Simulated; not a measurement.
Md99+, 2 electrons, occupied as [He] (the NIST ground configuration).

Calculated with a radial shooting solver on a logarithmic mesh with Libxc functionals: Dirac Kohn-Sham, exchange-only PBE, spin-unpolarised, spherical densities, finite nucleus; Fermi nuclear charge, rms radius 5.89 fm (estimated from 0.836 A^(1/3) + 0.57 fm).

Energy parts (hartree):
total: -12055.8144
kinetic: 17528.7203
electron-nucleus: -29665.7145
Hartree: 164.7728
exchange: -83.5930

Orbitals (lengths in bohr, moments of r in powers of bohr; <r^-3> diverges for s and p1/2; r(max) is where P^2 peaks; r(90%) holds 90 % of the orbital's charge):
1s1/2: occ. 2; eigenvalue (hartree) -5956.617; r(max) 0.006757; r(90%) 0.0220

The highest occupied level is 1s1/2 at -162088 eV. The electron density at the nucleus is 1.038e+07 e/bohr^3. The density falls to 0.001 e/bohr^3 at r = 0.09 bohr. For comparison, the ionisation energy in NIST's Atomic Spectra Database is 162066 eV (theoretical). In exact Kohn-Sham theory the highest level is minus the ionisation energy, but local and semilocal functionals leave it too shallow, through self-interaction and a potential that decays too fast; potentials with the right tail come closer.

The run behind this took 0.02 s on one thread (processor not recorded).
